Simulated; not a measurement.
Species: Cu III. Configuration: [Ar] 3d8.75 4f0.25 (fractional occupations, a model configuration). Method: scalar-relativistic Kohn-Sham, B86b exchange with PBE correlation, spin-polarised, spherical densities, point nucleus; open shells are filled with parallel spins first; computed with a radial shooting solver on a logarithmic mesh with Libxc functionals.

X-ray form factor f0, the Fourier transform of the density (f0(0) = 27):

sin(theta)/lambda (1/angstrom)  f0 (electrons)
0.05                                    26.561
0.1                                     25.689
0.15                                    24.518
0.2                                     23.052
0.25                                    21.421
0.3                                     19.739
0.4                                     16.519
0.5                                     13.761
0.6                                     11.572
0.8                                      8.708
1                                        7.182
1.25                                     6.104
1.5                                      5.299
2                                        3.850

Cost: the run behind this took 0.28 s of wall time on one thread (processor not recorded).
